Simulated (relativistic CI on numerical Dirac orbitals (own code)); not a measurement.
# Sensitivity of the levels of U70+ to α

Calculated at this level of theory: Dirac-Coulomb-Breit CI, separate exchange-only KLI orbitals for each configuration, derivatives by finite differences, unscaled Slater integrals, QED left out (own radial code, finite nucleus).

CI space (outside the closed core [Ne] 3s2): 3p6 3d4, 3p5 3d5, 3p4 3d6, 3p6 3d3 4p, 3p6 3d2 4s2, 3p6 3d2 4s 4p. Levels of other configurations are missing.

With x = (α/α₀)² − 1 an excitation energy changes as ω = ω₀ + qx; K = 2q/ω₀ is the relative enhancement. Terms are leading LS components, so labels can repeat.

Lowest level 3p6 3d4 3P_0.

```
       Level  ω₀ (cm⁻¹)   q (cm⁻¹)
3p6 3d4 5D_1    1539312  1.683e+06
3p6 3d4 3F_4    1657101  1.653e+06
3p6 3d4 5D_2    1712978  1.684e+06
3p6 3d4 3F_3    1745453   1.68e+06
3p6 3d4 5D_2    3163777  3.355e+06
3p6 3d4 5D_0    3173427  3.372e+06
3p6 3d4 3H_4    3194974  3.345e+06
3p6 3d4 5D_3    3224310   3.36e+06
3p6 3d4 3H_5    3246640  3.325e+06
3p6 3d4 1I_6    3270056  3.306e+06
3p6 3d4 3D_1    3328291  3.371e+06
3p6 3d4 3F_3    3341933  3.341e+06
3p6 3d4 3G_4    3349742  3.336e+06
```

At this charge energies of transitions that change n are usually good to better than 1 %, and those within a shell (Δn = 0) to a few per cent.

Q: Which transition from the lowest level has the largest |K|?

A: 3p6 3d4 5D_1 at 1539312 cm⁻¹, K = 2.19.
